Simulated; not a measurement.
Question: Isoelectronic series with 59 electrons, all held in the configuration [Xe] 4f3 6s2, which need not be the ground one along the series. Calculated with a radial shooting solver on a logarithmic mesh with Libxc functionals: scalar-relativistic Kohn-Sham, LDA (Slater exchange, Perdew-Wang correlation), spin-polarised, spherical densities, point nucleus; open shells are filled with parallel spins first (spin-orbit coupling, left out, can overturn this in heavy ions). Total energies (hartree) and mean radii <r> (bohr) (* marks an orbital that is empty in some or all of the ions):

ion    E (hartree)  4f down*   4f up  6s down
Pr      -9230.6517     1.309   1.178    4.494
Ho8+   -12582.9886    0.6073  0.6039    2.069
Re16+  -16556.0982    0.4567  0.4552    1.471
Bi24+  -21194.9598    0.3720  0.3711    1.154
Pa32+  -26562.9048    0.3156  0.3150   0.9498
Bh48+  -39892.0554    0.2435  0.2431   0.6924
Mc56+  -48213.6824    0.2187  0.2185   0.6026

Estimate the row of Es40+.

Answer: E (hartree) -32750.0553; 4f down* 0.2747; 4f up 0.2743; 6s down 0.8039.

Time and hardware: 8 timed runs behind this needed 0.21 to 0.24 s of wall time each (median 0.23 s), on one thread (processor not recorded).
